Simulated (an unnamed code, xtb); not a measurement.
Species: AlOH, net charge 0, singlet state. SMILES: [OH][Al]

Atoms: Al1, O2, H3. Bonds: Al1-O2, O2-H3.

Optimised bond lengths (Å) and angles (degrees) at several levels: GFN2-xTB with xtb; PBE/def2-TZVP with the unnamed code; B3LYP-D3(BJ)/def2-TZVP with the unnamed code. The two DFT optimisations started from linear geometries, where symmetry leaves no bending force, so their angles do not by themselves show that the minimum is linear at those levels.

| coordinate | GFN2-xTB | PBE/def2-TZVP | B3LYP-D3(BJ)/def2-TZVP |
|---|---|---|---|
| Al1-O2 | [?] | 1.692 | 1.681 |
| O2-H3 | [?] | 0.961 | 0.953 |
| Al1-O2-H3 | [?] | 180.0 | 180.0 |

**Question.** Some entries are withheld; supply them.

**Answer.** 
- Al1-O2, GFN2-xTB: 1.645
- O2-H3, GFN2-xTB: 0.951
- Al1-O2-H3, GFN2-xTB: 180.0
